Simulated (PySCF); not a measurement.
Job file and geometry (Å, from GFN2-xTB) of an NMR shielding run on SMILES BBC1=C(B(C)C)C1, C5H11B3, GIAO PBE0/pcSseg-1 NMR shielding, non-relativistic, gas phase (PySCF 2.14.0, density-fitted response routines); density fitting, a coarse starting grid and PySCF grid level 2 are the driver's defaults:

```
$ OMP_NUM_THREADS=1 python probes_run.py task.json out

{"job": {"kind": "nmr", "xc": "PBE0", "basis": "pcSseg-1"}, "charge": 0, "multiplicity": 1}
B      3.293814    -0.815136    -1.038601
B      2.327208    -1.081552     0.246034
C      1.182749    -0.167782     0.529372
C     -0.049275     0.330440     0.419628
B     -1.425298     0.171859    -0.173323
C     -1.761895    -1.117993    -1.026018
C     -2.506469     1.306930     0.047900
C      0.879615     1.128119     1.267433
H      3.082403    -1.292082    -2.088399
H      4.245885    -0.133253    -0.978957
H      2.492959    -1.976239     0.992096
H     -2.159118    -0.851898    -2.004664
H     -0.905461    -1.770593    -1.178501
H     -2.540119    -1.704534    -0.537930
H     -2.260717     2.171194    -0.570569
H     -2.516748     1.668468     1.074849
H     -3.517617     1.004343    -0.214195
H      0.805454     1.093591     2.349780
H      1.322826     2.045369     0.891768
```

Task: Write the output of this run.

Result: 
```
coarse grid: 15512 points
cycle   1  E = -271.0926469940  dE =  7.892e-01  |g| = 4.792e-01  |ddm| = 3.752e+00
cycle   2  E = -271.0735240584  dE =  1.912e-02  |g| = 5.546e-01  |ddm| = 1.007e+00
cycle   3  E = -271.1533770716  dE = -7.985e-02  |g| = 1.390e-01  |ddm| = 6.049e-01
cycle   4  E = -271.1584186912  dE = -5.042e-03  |g| = 3.878e-02  |ddm| = 1.517e-01
cycle   5  E = -271.1587754958  dE = -3.568e-04  |g| = 8.189e-03  |ddm| = 3.477e-02
cycle   6  E = -271.1587962285  dE = -2.073e-05  |g| = 1.972e-03  |ddm| = 1.017e-02
cycle   7  E = -271.1587971971  dE = -9.686e-07  |g| = 6.334e-04  |ddm| = 2.476e-03
final grid: 148760 points
cycle   8  E = -271.2002052038  dE = -4.550e-05  |g| = 7.868e-03  |ddm| = 4.031e-02
cycle   9  E = -271.2002044307  dE =  7.731e-07  |g| = 8.217e-03  |ddm| = 1.416e-02
cycle  10  E = -271.2002219828  dE = -1.755e-05  |g| = 5.445e-04  |ddm| = 7.133e-03
cycle  11  E = -271.2002220732  dE = -9.042e-08  |g| = 1.933e-04  |ddm| = 7.912e-04
cycle  12  E = -271.2002220814  dE = -8.184e-09  |g| = 1.094e-04  |ddm| = 2.615e-04
cycle  13  E = -271.2002220842  dE = -2.849e-09  |g| = 2.972e-05  |ddm| = 1.025e-04
cycle  14  E = -271.2002220844  dE = -2.193e-10  |g| = 6.524e-06  |ddm| = 3.098e-05
converged SCF energy = -271.2002220844

GIAO shielding tensors (ppm)
atom      isotropic    diamagn.    paramagn.     s11        s22        s33       span
  0 B       -1.487     197.082    -198.569   -115.350    -25.656    136.545    251.895
  1 B        7.750     196.874    -189.123    -88.911     -6.952    119.113    208.024
  2 C       21.391     258.332    -236.941   -117.466     22.123    159.517    276.984
  3 C       55.683     254.290    -198.607    -77.366     83.121    161.292    238.658
  4 B       29.133     190.129    -160.997    -38.243      4.621    121.020    159.264
  5 C      172.593     254.122     -81.530    154.661    177.650    185.467     30.805
  6 C      173.496     252.170     -78.674    155.047    178.622    186.818     31.771
  7 C      157.593     254.775     -97.182    118.636    148.927    205.217     86.581
  8 H       21.854      29.941      -8.087     10.091     25.663     29.808     19.717
  9 H       21.889      29.238      -7.349     10.617     25.574     29.476     18.859
 10 H       21.794      29.622      -7.828     12.635     23.873     28.873     16.239
 11 H       30.776      30.798      -0.022     26.830     29.517     35.980      9.151
 12 H       30.509      34.220      -3.711     26.164     29.815     35.547      9.383
 13 H       30.858      30.328       0.530     27.003     29.254     36.315      9.312
 14 H       30.903      30.453       0.450     27.176     28.888     36.645      9.470
 15 H       30.554      30.649      -0.095     26.332     29.185     36.146      9.815
 16 H       30.563      29.514       1.049     26.649     29.941     35.098      8.448
 17 H       29.655      31.849      -2.193     25.133     26.699     37.134     12.001
 18 H       29.842      32.493      -2.650     25.336     26.763     37.428     12.093
```

Size and cost of the density-fitted run: 191 basis functions, 27 s wall time on 1 thread of an Arm Neoverse V1, shared host; peak memory 0.85 GiB.
